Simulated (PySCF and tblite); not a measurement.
The numbers below are computed, except where a source is named.
C₃H₂BrNS, numbered as in [Br:1][c:2]1[cH:3][cH:4][n:5][s:6]1.

The ensemble was built from 45 distance-geometry starts (ETKDG and KDG, MMFF94s, GFN2-xTB) and rests on GFN2-xTB geometries. Energies: mPW1PW91/pcSseg-1 (IEF-PCM, acetone), with GFN2-xTB thermal terms (modes under about 100 cm⁻¹ blended into free rotors). Symmetry numbers and mirror images are counted. Conformers within 2.5 kcal/mol (GFN2-xTB free energy) were kept, 6 at most. GIAO shieldings: mPW1PW91/pcSseg-1 (IEF-PCM, acetone). Shifts are against TMS (¹H), TMS (¹³C) at the same level. (PySCF 2.14, tblite 0.8.)

What shifts does this protocol give at 298.15 K under fast conformational exchange?

¹H: 8.67 (H4, 1H), 7.75 (H3, 1H) ppm. ¹³C: 169.7 (C2), 163.9 (C4), 134.6 (C3) ppm.

Spin–orbit effects of the heavy atoms on shieldings are missing. At a carbon that bears Br the missing effect is some 10 ppm, beside I tens of ppm. Shifts are unscaled: against experiment ¹³C can be off by 15 ppm or more and ¹H by 0.8 ppm.

Run time: the run behind this (8 atoms in its input) took 9.8 s of wall time on one thread of Arm Neoverse V2. The host was shared with other jobs, which can slow a run.
